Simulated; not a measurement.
Values are calculated unless marked as measured or tabulated.
All-electron atom: Te IV in [Kr] 4d10 5s2 5p1 (the NIST ground configuration).

Level of theory: Dirac Kohn-Sham, exchange-only LDA, spin-unpolarised, spherical densities, point nucleus; open shells fill j = l - 1/2 first (a radial shooting solver on a logarithmic mesh with Libxc functionals).

Energy parts (eV):
total: -184610.612
kinetic: 195301.929
electron-nucleus: -447369.988
Hartree: 71934.504
exchange: -4477.058

Orbitals (lengths in bohr, moments of r in powers of bohr; r(max) is where P^2 peaks; r(90%) holds 90 % of the orbital's charge):
| orbital | occ. | eigenvalue (eV) | <r^4> | r(max) | r(90%) | <r> |
|---|---|---|---|---|---|---|
| 1s1/2 | 2 | -31599.31 | 2.880e-06 | 0.01795 | 0.0500 | 0.02783 |
| 2s1/2 | 2 | -4869.452 | 0.0004930 | 0.1016 | 0.185 | 0.1195 |
| 2p1/2 | 2 | -4566.422 | 0.0003154 | 0.07796 | 0.165 | 0.1009 |
| 2p3/2 | 4 | -4292.324 | 0.0003758 | 0.08267 | 0.173 | 0.1064 |
| 3s1/2 | 2 | -991.7086 | 0.02156 | 0.2932 | 0.474 | 0.3224 |
| 3p1/2 | 2 | -866.9152 | 0.02065 | 0.2794 | 0.470 | 0.3126 |
| 3p3/2 | 4 | -815.8535 | 0.02366 | 0.2900 | 0.487 | 0.3241 |
| 3d3/2 | 4 | -594.8742 | 0.01954 | 0.2359 | 0.464 | 0.2949 |
| 3d5/2 | 6 | -584.1856 | 0.02039 | 0.2389 | 0.469 | 0.2985 |
| 4s1/2 | 2 | -192.7335 | 0.6472 | 0.7009 | 1.11 | 0.7645 |
| 4p1/2 | 2 | -149.7794 | 0.8224 | 0.7209 | 1.17 | 0.8010 |
| 4p3/2 | 4 | -139.9667 | 0.9488 | 0.7457 | 1.22 | 0.8301 |
| 4d3/2 | 4 | -71.3002 | 2.023 | 0.8053 | 1.47 | 0.9605 |
| 4d5/2 | 6 | -69.8126 | 2.127 | 0.8144 | 1.49 | 0.9725 |
| 5s1/2 | 2 | -41.5704 | 25.32 | 1.730 | 2.77 | 1.927 |
| 5p1/2 | 1 | -31.4149 | 43.39 | 1.943 | 3.18 | 2.191 |
| 5p3/2 | 0 | -30.1869 | 49.12 | 2.011 | 3.27 | 2.263 |

The highest occupied level is 5p1/2 at -31.415 eV. Summed over all electrons, <r^2> = 32.76 bohr^2, which gives a Langevin (diamagnetic) susceptibility term of -25.9 x 10^-6 cm^3/mol. For comparison, the ionisation energy in NIST's Atomic Spectra Database is 37.416 eV (measured). In exact Kohn-Sham theory the highest level is minus the ionisation energy, but local and semilocal functionals leave it too shallow, through self-interaction and a potential that decays too fast; potentials with the right tail come closer.

Beside tabulated values, note that spin-unpolarised runs miss the spin-polarisation part of the exchange energy of open shells.

The calculation behind this needed 0.13 s (wall time) on one thread (processor not recorded).
